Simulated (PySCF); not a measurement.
How the electrostatic solvation energy scales with the dielectric constant

System: OSr (SMILES [O]=[Sr]), singlet, geometry from GFN2-xTB (such geometries of metal compounds can be far from the true shape) (core potentials on Sr). Level: PBE/def2-TZVP run with PySCF. Sums are taken with unrounded values, so a last digit can differ.

IEF-PCM at a fixed geometry gives E(solvent) - E(gas) = -30.63 kcal/mol in water (ε = 78.3553). Other solvents: tetrahydrofuran (ε = 7.4257), n-hexane (ε = 1.8819).

Q: Estimate the other solvents by scaling with f(ε) = (ε - 1)/(2ε + 1) (Onsager, for a dipole).

A: f = 0.4905 for water; each estimate is -30.63 × f(ε)/0.4905.
| solvent | f(ε) | estimate (kcal/mol) | IEF-PCM run (kcal/mol) |
|---|---|---|---|
| tetrahydrofuran | 0.4054 | -25.31 | -23.93 |
| n-hexane | 0.1851 | -11.56 | -9.38 |
The scaling leaves out higher multipoles, the cavity's shape and the solute's polarisation. Cavity and dispersion terms are in neither column.
